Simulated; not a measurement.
A set of 12 reactions (ligand exchange), with CCSD(T)/CBS values in kJ/mol:

```json
{"reaction": "`N=C1OC([SiH3])O1` + `CCO` → `CCO[SiH3]` + `N=C1OCO1`", "ΔE": "-109.5"}
{"reaction": "`B[SiH2][SiH](C)F` + `CC(=O)O` → `BOC(C)=O` + `C[SiH](F)[SiH3]`", "ΔE": "-121.8"}
{"reaction": "`[SiH3][Sb]([SiH3])[Cl]` + `BC[SiH2]S` → `BC[SiH2]S[SiH3]` + `[SiH3][SbH][Cl]`", "ΔE": "-19.9"}
{"reaction": "`CBS[SiH3]` + `OB(O)[TeH]` → `OB(O)[Te][SiH3]` + `CBS`", "ΔE": "-17.0"}
{"reaction": "`C#[C][GeH3]` + `C[SiH2]N` → `C[SiH2][NH][GeH3]` + `C#C`", "ΔE": "6.4"}
{"reaction": "`[F][Mg][O][SiH3]` + `CC=N` → `C/C=N\\[SiH3]` + `[OH][Mg][F]`", "ΔE": "92.6"}
{"reaction": "`[CH3][GaH][SiH2]S` + `OCO` → `[CH3][GaH][O]CO` + `[SiH3]S`", "ΔE": "-65.6"}
{"reaction": "`[OH][GeH2][GeH3]` + `N[SiH](O)O` → `[OH][GeH2][NH][SiH](O)O` + GeH₄", "ΔE": "-16.2"}
{"reaction": "`NC(O)(O)[SiH2]F` + `O[Si](O)(O)O` → `O[Si](O)(O)O[SiH2]F` + `NC(O)O`", "ΔE": "-158.9"}
{"reaction": "`OC[CH2][SnH3]` + `NCF` → `FC[NH][SnH3]` + `CCO`", "ΔE": "-14.0"}
{"reaction": "`BCCBr` + `[OH][AlH][OH]` → `B[O][AlH][OH]` + `CCBr`", "ΔE": "-141.0"}
{"reaction": "`O[SiH2]S[SiH3]` + `NC(Cl)=[Se]` → `[SiH3]NC(Cl)=[Se]` + `O[SiH2]S`", "ΔE": "13.3"}
```

Program: an electronic-structure code. Geometries: PBE0-D4/def2-TZVP. ΔE: electronic, gas phase. CCSD(T)/CBS is the MP2 limit (def2-TZVPP, def2-QZVPP) plus CCSD(T) − MP2 in def2-TZVPP, frozen cores. This one scheme is used for every species. Functionals use def2-TZVPP. B3LYP here is the variant with VWN-RPA as its local correlation; programs differ in this. def2 core potentials past Kr. For Br, Ga, Ge, Mg, Sb, Se, Sn, Te outer-core shells are correlated without core-valence functions, which leaves a few kJ/mol of doubt a bond. Scalar relativity is left out up to krypton. One conformer a species, not always the lowest. Close contacts that the SMILES don't draw, and that count in the energies: S···Ga 2.84 Å in `[CH3][GaH][SiH2]S`; O···Ga 2.20 Å in `[CH3][GaH][O]CO`.

Q: Give the mean, mean absolute and largest difference (level minus CCSD(T)/CBS, kJ/mol) for: PBE-D4, ωB97M-V, B2PLYP, PBE, PBE0, B3LYP, SCS-MP2/def2-TZVPP, CCSD/def2-TZVPP, CCSD(T)/def2-TZVPP, HF/def2-QZVPP, MP2/def2-QZVPP, HF/CBS(def2), MP2/CBS(def2), CCSD/CBS(def2). (Best estimate.)

A: The calculation gave: 
```
             level  mean  mean absolute  largest
            PBE-D4   7.2           10.2     25.0
           ωB97M-V  -0.5            2.4     -5.6
            B2PLYP  -1.8            3.5     -8.9
               PBE   8.1           10.5     23.7
              PBE0   5.4            7.2     16.5
             B3LYP   0.5            4.4     12.5
SCS-MP2/def2-TZVPP  -4.6            5.6    -16.4
   CCSD/def2-TZVPP  -2.1            3.3     -9.4
CCSD(T)/def2-TZVPP  -1.6            2.3     -7.0
     HF/def2-QZVPP  -8.7           12.8    -33.7
    MP2/def2-QZVPP  -2.4            2.8     -6.8
      HF/CBS(def2)  -8.8           12.9    -34.1
     MP2/CBS(def2)  -1.5            2.3     -4.2
    CCSD/CBS(def2)  -0.5            1.6     -4.8
```

The largest T1 diagnostic in the set is 0.016, for `NC(Cl)=[Se]` (customary mark 0.02).

CCSD(T)/CBS is a level of theory with its own doubt, and the functionals carry their triple-zeta basis error, so these figures describe this set and don't rank the functionals.

Wall times of runs on species here (4 to 14 atoms): PBE-D4/def2-TZVPP single point (47 runs), 0.4 to 15 s each on 2 to 4 threads, plus one NVIDIA H100 GPU for 2 of the runs; B97M-V/def2-TZVPP single point (37 runs), 0.85 to 16 s each on 2 to 4 threads, plus one NVIDIA H100 GPU for one of the runs; wB97M-V/def2-TZVPP single point (47 runs), 1.1 to 25 s each on 2 to 4 threads, plus one NVIDIA H100 GPU for 2 of the runs; CCSD(T)/def2-QZVPP single point (7 runs), 3.1 to 34 s each on 2 to 4 threads, plus one NVIDIA H100 GPU for 3 of the runs; PBE0-D4/def2-TZVP relaxation (47 runs), 2.4 s to 3.6 min each on 2 to 4 threads, plus one NVIDIA H100 GPU for 2 of the runs; PBE0-D4/def2-TZVP vibrational analysis (36 runs), 6 s to 4.1 min each on 2 to 4 threads. They ran on various AMD EPYC, Arm Neoverse and Intel Xeon processors (where recorded). Some hosts and some GPUs were shared with other jobs. The program was a development build.
